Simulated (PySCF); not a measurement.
Ga(F)3(NH3) (F3GaH3N), SMILES N.[F][Ga]([F])[F] (of its parts, which are bonded in the computed structure), neutral, multiplicity 1. Geometry: PBE-D3(BJ)/def2-SVP. The structure was generated by enumeration; whether it is a known compound was not checked.

All values below come from PBE-D3(BJ)/def2-SVP (PySCF).

Harmonic wavenumbers (cm⁻¹): 103, 103, 145, 176, 176, 209, 395, 615, 615, 622, 703, 703, 1144, 1564, 1564, 3381, 3513, 3513. Rotational constants (GHz): 2.984, 2.984, 2.858; symmetry number 3.

Question: Work out the zero-point energy and the ideal-gas rigid-rotor harmonic-oscillator thermochemistry at 298.15 K and 1 atm.

Answer: ZPE = ½ Σ hcν = ½ × 19244 cm⁻¹ = 27.51 kcal/mol. H − E(el) = 32.94 kcal/mol. Entropy in cal/(mol K): translation 40.80, rotation 24.75, vibration 19.25, total 84.81. G − E(el) = 7.65 kcal/mol. Cp = 25.80 cal/(mol K). Modes under 150 cm⁻¹ make the vibrational entropy uncertain.
